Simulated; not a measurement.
Reactions of C$_{2}$H$_{6}$OSSi (`C[SiH](S)C=O`).

Program: an electronic-structure code. Geometries: PBE0-D4/def2-TZVP. ΔE: electronic, gas phase. CBS: MP2 limit from def2 TZ/QZ plus the TZ coupled-cluster correction, frozen cores. This one scheme is used for every species, atoms too. Functionals use def2-TZVPP. Open shells (•) are unrestricted, without spin–orbit coupling. Spin–orbit coupling would lower the free atoms: a little for C, O, S, Si. One conformer a species, not always the lowest.

```tsv
reaction	CCSD(T)/CBS(def2) (kJ/mol)
`C[SiH](S)C=O` + NH₃ → `C[SiH](N)S` + `C=O`	-66
`C[SiH](S)C=O` → `S[SiH]1CCO1`	?
`C[SiH](S)C=O` → 2 C• + 6 H• + O• + S• + Si•	4059
`C[SiH](S)C=O` + H₂O → `O=C[SiH](O)S` + CH₄	?
`C[SiH](S)C=O` → `[SiH3]C1(S)CO1`	217
`C[SiH](S)C=O` + H₂O → `C[SiH](O)C=O` + H₂S	-33
`C[SiH](S)C=O` → `[SiH3]O/C=C\S`	54
`C[SiH](S)C=O` + `C#N` → `C[SiH](S)C#N` + `C=O`	-55
`C[SiH](S)C=O` → `C[Si]1(S)CO1`	-43
`C[SiH](S)C=O` + H₂S → `C[SiH](S)S` + `C=O`	?
```

**Question.** Fill in the missing values. (Best estimate.)

**Answer.** Computed: `C[SiH](S)C=O` → `S[SiH]1CCO1`: -84.4 kJ/mol; `C[SiH](S)C=O` + H₂O → `O=C[SiH](O)S` + CH₄: -100.4 kJ/mol; `C[SiH](S)C=O` + H₂S → `C[SiH](S)S` + `C=O`: -77.7 kJ/mol.

Largest T1 diagnostic: 0.015, for `C=O`.

Wall times of runs on species here (3 to 11 atoms): PBE0-D4/def2-TZVPP single point (16 runs), 0.2 to 7 s each; CCSD(T)/def2-TZVPP single point (16 runs), 0.3 s to 8.5 min each. They ran on 2 to 4 threads of various AMD EPYC, Arm Neoverse and Intel Xeon processors (where recorded). Some hosts were shared with other jobs. The program was a development build.
